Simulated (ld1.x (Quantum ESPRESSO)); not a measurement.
## Po: ultrasoft pseudisation with PBEsol, scalar-relativistic reference atom.

* Element: polonium (Po)
* Generator: ld1.x (Quantum ESPRESSO) 7.5
* Type: ultrasoft
* Functional: PBEsol
* Relativity: scalar-relativistic
* Frozen core: [Xe] 4f14
* Valence charge: 16
* Reference configuration: 5d10 6s2 6p2 (charge +2)
* Partial waves: 6s (bound): rcut 1.05, rcutus 1.40 bohr; 6s channel at -2.05 Ry: rcut 1.05, rcutus 1.40 bohr; 6p (bound): rcut 1.60, rcutus 1.70 bohr; 6p channel at -0.85 Ry: rcut 1.60, rcutus 1.70 bohr; 5d (bound): rcut 0.90, rcutus 1.05 bohr; 5d channel at -2.6 Ry: rcut 0.90, rcutus 1.05 bohr
* Local potential: all-electron potential smoothed inside 1.00 bohr (lloc = -1)
* Core correction: none
* Augmentation charge: built from norm-conserving waves at rcut, not smoothed further

All-electron outer shells of the reference configuration (PBEsol, scalar-relativistic, ld1.x):

| shell | level (eV) | outermost node (bohr) | outermost maximum (bohr) |
| --- | --- | --- | --- |
| 5p | -124.53 | 0.47 | 0.83 |
| 5d | -51.48 | 0.50 | 0.99 |
| 6s | -34.07 | 0.95 | 1.77 |
| 6p | -21.22 | 1.10 | 2.16 |

Task: Is a potential produced?

Result: No. ld1.x (Quantum ESPRESSO) 7.5 stopped with "run_pseudo: Errors in PS-KS equation": the pseudo-atom solver did not find the valence states with the expected number of nodes, which is the usual sign of a ghost state. Before that it printed "Warning: n=1, l=0 expected 0 nodes, found 1".

The run behind this lasted 1.1 s of wall time on one thread (processor not recorded).
